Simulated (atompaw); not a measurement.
**Building the PAW (atompaw) potential for Dy (PBE, scalar-relativistic).**

Input for atompaw 4.2.0.5:

```
Dy 66
GGA-PBE scalarrelativistic loggrid 2001 logderivrange -6 5 276
6 6 5 4 0 0
6 1 0
5 2 0
4 3 10
0 0 0
c
c
c
c
v
v
c
c
c
v
v
c
c
v
v
3
3.00 2.75 2.90 2.25
n
n
y
0.4
n
y
2.75
n
custom rrkj gramschmidtortho sinc
4 0.5 troulliermartins
2.35
2.25
2.70
3.00
3.00
3.00
1.15
1.15
PWSCFOUT
UPFDX 0.0125d0 UPFXMIN -7.d0 UPFZMESH 66.d0
END
```

Command:

```bash
atompaw < Dy.input > Dy.log
```

Output (summary file):

```
[... start of the log left out ...]
         rc =    3.0018924647753131
        irc =         1517
   rc_shape =    2.7672373984851046
    rc_vloc =    2.9017935632144125
    rc_core =    2.2577411575182906
   Vloc: Norm-conserving Troullier-Martins with l= 4;e=   5.0000E-01
   Projector type: RRKJ pseudization + Gram-Schmidt ortho.
   Sinc^2 compensation charge shape zeroed at   2.7672E+00

 Number of basis functions     8
 No.   n  nodes  l      Energy         Cp coeff         Occ
  1    5    4    0   -0.3595600E+01  0.1000000E+01  0.2000000E+01
  2    6    5    0   -0.2753972E+00  0.7447132E+00  0.2000000E+01
  3    5    3    1   -0.1863264E+01  0.1000000E+01  0.6000000E+01
  4    6    4    1   -0.8523816E-01 -0.2941752E+00  0.0000000E+00
  5    5    2    2   -0.8612568E-01  0.1000000E+01  0.0000000E+00
  6  999    3    2    0.4000000E+00  0.5349969E+00  0.0000000E+00
  7    4    0    3   -0.2286370E+00  0.1000000E+01  0.1000000E+02
  8  999    1    3    0.2750000E+01  0.3230425E+00  0.0000000E+00

 Eigenvalues of overlap operator (in the basis of projectors):
    1       -1.23113358E+04
    2       -5.92535390E-02
    3        1.70909857E-01
    4        1.63631415E+00
    5        8.07238261E+00
    6        8.24912393E+00
    7        9.94984242E+00
    8        1.96840650E+02

The overlap operator has at least one negative eigenvalue!
It might be not positive definite...
Program is stopping.
This probably means that your projectors are too similar
or that your PAW basis is incomplete.
Advice: try to change your input parameters (f.i. : reference energies).
```

The run stopped because the overlap operator built from these waves and projectors is not positive definite.

The run took about 84 s on one core of a shared server CPU.
